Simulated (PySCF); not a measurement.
# [ThO(OH)]+ at several levels of theory

Computed with PySCF 2.14.0 (density fitting, no spin-orbit coupling) at the geometry relaxed with PBE0:

```xyz
4
[ThO(OH)]+ (singlet)
Th   -0.0019   -0.0300   -0.3456
O     1.3516    0.0166    0.8744
O    -1.8599    0.0320    0.5258
H    -2.6246    0.0706    1.1145
```

```tsv
level	basis	state	HOMO (eV)	gap (eV)	charge on Th1 (e)	population of f-type functions on Th1 (core shells left out)	dipole about the centre of mass (D)	largest force component (eV/Å)
PBE0	Th Stuttgart RSC 1997 with ECP60, O def2-SVP, H def2-SVP	singlet	-13.30	6.00	1.62	0.84	5.27	0.02
M06-L	the same	singlet	-11.88	4.79	1.72	0.87	5.17	0.34
PBE0	Th Stuttgart RSC 1997 with ECP60, O def2-TZVP, H def2-TZVP	singlet	-13.20	5.92	1.89	0.76	5.18	0.23
```

Charges are Mulliken's, which hang on the basis. The relaxation used the grid (50, 194), these runs (75, 302) or, all-electron (x2c bases, spin-free X2C Hamiltonian), (99, 590).

Problem. What does wB97X with Th Stuttgart RSC 1997 with ECP60, O def2-SVP, H def2-SVP give here?

Solution. state singlet, HOMO (eV) -15.65, gap (eV) 10.41, charge on Th1 (e) 1.60, population of f-type functions on Th1 (core shells left out) 0.84, dipole about the centre of mass (D) 5.48, largest force component (eV/Å) 0.43. Time: 7.6 s on 2 threads of Arm Neoverse V1, on a shared host, from an already converged density.

In the first row's basis the gap widens with exact exchange: 4.8 eV for M06-L (none); 6.0 eV for PBE0 (a fixed share); 10.4 eV for wB97X (rising or full at long range).

No other spin state of this charge was computed.
